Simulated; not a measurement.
Basis-set extrapolation for C7H8O2 (`Cc1ccc(O)c(O)c1`) (PBE0-D4/def2-TZVP geometry, frozen core). Multiplicity 1, RHF reference.

```json
{"": "HF", "def2-TZVPP": "-419.623707", "def2-QZVPP": "-419.642010"}
{"": "MP2 correlation", "def2-TZVPP": "-1.592685", "def2-QZVPP": "-1.702404"}
{"": "CCSD(T) correlation", "def2-TZVPP": "-1.697462", "def2-QZVPP": "not run"}
```

Energies in hartree. Use E(X) = E(∞) + A·exp(−7.88·√X) for Hartree–Fock and E(X) = E(∞) + B·X^(−2.97) for correlation, with X = 3 and 4, and add CCSD(T) minus MP2 of the smaller set to the MP2 limit.

**Question.** What is the CCSD(T) energy at the basis-set limit?

**Answer.** HF limit: -419.642010 + (-0.018303) × 0.13774 = -419.64453. MP2 limit: -1.702404 + (-0.109719) × 0.74074 = -1.78368. Higher-order term: -1.697462 − (-1.592685) = -0.10478. Total: -421.53299 hartree, 132.9 kcal/mol below CCSD(T)/def2-TZVPP.

Wall-clock times of runs on this molecule (17 atoms): PBE0-D4/def2-QZVPP single point, 7.5 s; PBE0-D4/def2-TZVP relaxation, 1.7 min. They ran on one NVIDIA H100 GPU, with 2 threads of AMD EPYC 7R13. The hosts and some GPUs were shared, so the times are rough. The program was a development build.
